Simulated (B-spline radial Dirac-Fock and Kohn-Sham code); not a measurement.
**The free meitnerium atom: differential elastic cross section for positrons at 71.5 keV**

Level of theory: relativistic (Dirac) partial waves in the static field of the Dirac-Fock atom, without polarisation or absorption potentials; an atomic code on a B-spline grid.

```
θ (°)  dσ/dΩ (a₀²/sr)  Sherman function
    0             703             0.000
    1             263             0.000
    2            67.9             0.000
    3            23.6             0.000
    5            5.08             0.000
    7            1.76             0.000
   10           0.559             0.001
   15           0.144             0.001
   20          0.0554             0.002
   25          0.0257             0.003
   30          0.0135             0.004
   40         0.00484             0.006
   50         0.00219             0.007
   60         0.00116             0.009
   70        0.000684             0.010
   80        0.000438             0.011
   90        0.000301             0.011
  100        0.000219             0.011
  110        0.000168             0.011
  120        0.000134             0.010
  130        0.000112             0.009
  140        9.66e-05             0.008
  150        8.64e-05             0.006
  160        7.99e-05             0.004
  170        7.63e-05             0.002
  180        7.51e-05             0.000
```

The total elastic cross section is 1.32 a₀², the first transport cross section 0.00892 a₀² and the second, weighted with (3/2) sin²θ, 0.0213 a₀². The mean deflection is ⟨1 − cos θ⟩ = 0.00674, and 0.072 % of the collisions scatter beyond 90°.

Values without a named source are computed, but for edge energies of neutral atoms, which are taken from tables.
